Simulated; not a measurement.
Pa VII, configuration [Hg] 6p5 (the NIST ground configuration). Method: scalar-relativistic Kohn-Sham, BLYP, spin-polarised, spherical densities, finite nucleus; open shells are filled with parallel spins first (spin-orbit coupling, left out, can overturn this in heavy ions); Fermi nuclear charge, rms radius 5.6995 fm; computed with a radial shooting solver on a logarithmic mesh with Libxc functionals.

Radial electron density D(r) = 4 pi r^2 rho(r):

```
   r/bohr * D(r) (the largest magnitude, 178, reaches the edge; | marks zero)
 0.002359 |                 *
 0.002725 |                    *
 0.003147 |                       *
 0.003634 |                          *
 0.004197 |                             *
 0.004886 |                                 *
 0.005643 |                                   *
 0.006517 |                                     *
 0.007526 |                                       *
 0.008692 |                                       *
  0.01004 |                                       *
  0.01169 |                                      *
   0.0135 |                                    *
  0.01559 |                                   *
    0.018 |                                   *
  0.02079 |                                    *
   0.0242 |                                       *
  0.02795 |                                           *
  0.03228 |                                                *
  0.03728 |                                                    *
  0.04305 |                                                      *
  0.04972 |                                                    *
  0.05788 |                                                *
  0.06685 |                                            *
   0.0772 |                                          *
  0.08916 |                                             *
    0.103 |                                                 *
   0.1189 |                                                    *
   0.1384 |                                                 *
   0.1599 |                                         *
   0.1846 |                                  *
   0.2132 |                               *
   0.2463 |                                 *
   0.2867 |                                     *
   0.3311 |                                   *
   0.3824 |                            *
   0.4416 |                    *
     0.51 |              *
    0.589 |            *
   0.6857 |          *
   0.7919 |         *
   0.9145 |       *
    1.056 |    *
     1.22 |   *
    1.409 |  *
     1.64 | *
    1.894 |*
    2.187 |*
    2.526 *
    2.917 *
    3.369 *
    3.922 *
     4.53 *
```

D(r) has 4 maxima, at r = 0.00876, 0.0431, 0.120, 0.298 bohr, and minima at 0.0176, 0.0760, 0.212 bohr, inside which lie 1.84, 10.86, 30.01 electrons.

Run time: the run behind this took 0.33 s on one thread (processor not recorded).
